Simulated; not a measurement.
Correlation energies from several functionals, in hartree. Species: Ca+ [Ar] 4s1; Si3+ [Ne] 3s1; Ne3+ [He] 2s2 2p3; Rg [Rn] 5f14 6d10 7s1; Se22+ [Ne] 3s2. Calculated with a radial shooting solver on a logarithmic mesh with Libxc functionals: non-relativistic Kohn-Sham, r2SCAN, spin-polarised, spherical densities, point nucleus; meta-GGA in the generalised Kohn-Sham scheme. Every spin shell is full or empty, so the densities are truly spherical. Functionals are evaluated on that one density, not self-consistently.

functional       Ca+      Si3+      Ne3+       Rg     Se22+
PW92         -1.5359  -0.90839  -0.51027  -12.087   -1.3408
PZ           -1.5330  -0.90536  -0.50130  -12.104   -1.3428
Chachiyo     -1.5096  -0.89279  -0.49353  -11.968   -1.3281
PBE         -0.75014  -0.40102  -0.19943  -7.3524  -0.49404
PBEsol      -0.87133  -0.47480  -0.24136  -8.1644  -0.59476
P86         -0.85672  -0.45357  -0.22271  -8.2142  -0.69305
AM05         -1.3978  -0.81991  -0.45645  -11.470   -1.2115
OP (B88)    -0.77442  -0.44275  -0.22995  -6.1179  -0.57879
TPSS        -0.75281  -0.40244  -0.20489  -7.3457  -0.49913
SCAN        -0.74182  -0.39801  -0.20098  -7.3974  -0.51084
r2SCAN      -0.74900  -0.40157  -0.20244  -7.3959  -0.51628

Time and hardware: 5 timed runs behind this took 0.1 to 0.43 s of wall time each (median 0.13 s), on one thread (processor not recorded).
